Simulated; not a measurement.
Consider the formal exchange of groups at a B–B bond: `CBBF` + `C[CH2][AlH2]` → `FBC[CH2][AlH2]` + `BC`.

Program: an electronic-structure code. Geometries: PBE0-D4/def2-TZVP. ΔE: electronic, gas phase. CBS: MP2 limit from def2 TZ/QZ plus the TZ coupled-cluster correction, frozen cores. This one scheme is used for every species. DFT in def2-TZVPP. B3LYP here is the variant with VWN-RPA as its local correlation; programs differ in this. Each species was taken in one conformer, which may not be the lowest.

`CBBF`:

Cartesian coordinates in Å:
```
C -1.071 0.006 0.711
B 0.407 -0.275 0.310
B 1.079 0.084 -1.190
F 1.613 1.271 -1.468
H -1.000 0.947 1.285
H -1.770 0.193 -0.105
H -1.493 -0.723 1.407
H 1.117 -0.780 1.143
H 1.118 -0.722 -2.092
```

`C[CH2][AlH2]`:

```xyz
10

C     1.159   -0.106   -0.649
C    -0.315   -0.405   -0.383
Al   -1.140    0.499    1.146
H     1.541   -0.651   -1.519
H     1.787   -0.379    0.204
H     1.329    0.958   -0.834
H    -0.468   -1.484   -0.242
H    -0.921   -0.166   -1.268
H    -2.676    0.247    1.479
H    -0.297    1.486    2.067
```

`FBC[CH2][AlH2]`:

Cartesian coordinates in Å:
```
F 0.346 2.023 1.890
B 0.575 1.723 0.616
C 0.709 0.242 0.184
C -0.802 -0.009 -0.201
Al -0.554 -1.884 -0.652
H 0.563 2.629 -0.171
H 1.360 0.101 -0.684
H 1.035 -0.414 0.999
H -1.101 0.639 -1.026
H -1.455 0.179 0.654
H -0.010 -2.250 -2.098
H -0.666 -2.980 0.489
```

`BC`:

```xyz
7

B     0.601    0.374    0.521
C    -0.493   -0.214   -0.404
H     1.633    0.785    0.070
H     0.469    0.370    1.712
H    -0.489    0.164   -1.428
H    -0.217   -1.282   -0.477
H    -1.505   -0.197    0.005
```

```csv
level,ΔE (kJ/mol),difference from CCSD(T)/CBS
B3LYP-D4,-26.1,5.7
ωB97X-V,-26.7,5.1
B2PLYP,-28.8,3.0
PBE,-25.0,6.8
PBE0,-26.0,5.8
B3LYP,-22.5,9.3
SCS-MP2/def2-TZVPP,-34.0,-2.2
MP2/def2-QZVPP,-39.3,-7.5
SCS-MP2/def2-QZVPP,-33.6,-1.8
HF/CBS(def2),-21.3,10.5
CCSD(T)/CBS,-31.8,0
```

Largest T1 diagnostic among the species: 0.012.

In def2-TZVPP, CCSD(T) changes the Hartree–Fock value by −11.4 kJ/mol (the triples alone add −3.0 kJ/mol) and MP2 changes it by −18.6 kJ/mol. The D4 term adds −3.7 kJ/mol with B3LYP and −1.9 kJ/mol with PBE0; it sums over pairs of atoms, weighted by their polarisabilities, and B3LYP, whose exchange is more repulsive, gets the larger term.

CCSD(T)/CBS has its own doubt, a few kJ/mol and more with outer-core shells, so smaller differences from it don't rank the levels.

Wall-clock times of runs on species here (7 to 12 atoms): PBE0-D4/def2-TZVPP single point (4 runs), 1.3 to 3.2 s each on 2 to 4 threads; B3LYP-D4/def2-TZVPP single point (4 runs), 2.4 to 5 s each on 2 to 4 threads; CCSD(T)/def2-QZVPP single point, 6.5 s on one NVIDIA H100 GPU, with 2 threads; MP2/def2-QZVPP single point (3 runs), 12 to 25 s each on 2 to 4 threads; PBE0-D4/def2-TZVP relaxation (4 runs), 12 to 57 s each on 2 to 4 threads; PBE0-D4/def2-TZVP vibrational analysis (3 runs), 38 to 72 s each on 2 threads. They ran on Arm Neoverse V1 or Arm Neoverse V2 (where recorded). Some hosts and some GPUs were shared, and the program was a development build.
